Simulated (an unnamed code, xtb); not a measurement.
CH5NaOSi2: 3 structures ranked

3 gas-phase structures of CH5NaOSi2, found in a search over its isomers (lower ones may exist). Each was relaxed with GFN2-xTB:

A. a singlet given by its coordinates
B. `O=[SiH]C[SiH2][Na]`, a singlet
C. a singlet given by its coordinates

A (Å):

```xyz
10

C     0.0671    0.3666    0.1268
Na   -3.4022    1.9466   -0.1711
O    -2.0537    0.9971   -1.2973
Si   -1.7270   -0.0415    0.5768
Si   -0.4858    1.0420   -1.5770
H    -1.7983   -1.4477    0.0748
H     0.5431    1.1308    0.7388
H     0.7559   -0.4740    0.0676
H    -0.0397    0.1990   -2.6872
H    -0.0172    2.4278   -1.7795
```

Close contacts (Å): C1–Si4 1.89, C1–Si5 1.91, Na2–O3 2.00, Na2–Si4 2.71, O3–Si5 1.59, C1–H7 1.09, C1–H8 1.09, Si4–H6 1.49, Si5–H9 1.46, Si5–H10 1.48.

C (Å):

| atom | x (Å) | y (Å) | z (Å) |
| --- | --- | --- | --- |
| C | -0.3278 | 1.8143 | -0.8586 |
| Na | -4.6094 | 0.6556 | -0.0644 |
| O | -2.7882 | 0.2255 | -0.5149 |
| Si | -2.2099 | 1.6560 | -0.4631 |
| Si | 0.7910 | 1.0889 | 0.4760 |
| H | -0.0678 | 2.8644 | -1.0144 |
| H | -0.1252 | 1.3046 | -1.8052 |
| H | 0.6469 | -0.3642 | 0.5764 |
| H | 0.4349 | 1.6888 | 1.7736 |
| H | 2.2086 | 1.3912 | 0.2199 |

Close contacts (Å): C1–Si4 1.93, C1–Si5 1.89, Na2–O3 1.92, Na2–Si4 2.63, O3–Si4 1.54, C1–H6 1.09, C1–H7 1.09, Si5–H8 1.46, Si5–H9 1.47, Si5–H10 1.47.

Make a reasoned guess at their ranking by r2SCAN-D4/def2-SVP single-point energy.

Calculated order at r2SCAN-D4/def2-SVP: A (0.0), C (14.0), B (36.1) kcal/mol.

Energies above the lowest of each column, in kcal/mol:

| structure | GFN2-xTB | HF/STO-3G | r2SCAN-D4/def2-SVP |
| --- | --- | --- | --- |
| A | 0.0 | 0.0 | 0.0 |
| C | 0.1 | 19.5 | 14.0 |
| B | 21.3 | 68.5 | 36.1 |

Every level run on A puts it lowest or level with the lowest. Some further structures that were screened fall inside this span and aren't listed. Flexible structures stand in one conformer each, not always the lowest. No reliable frequencies are at hand for these structures.

Programs: unnamed code, xtb 6.7.1 (Pople sets with spherical d functions).

Wall time of the runs with 10 atoms in the input: unnamed code (10 runs), 0.16 s to 2 min each. They ran on 2 threads of Arm Neoverse V2. The times give a sense of scale. The hosts were shared, and the unnamed code was a development build.
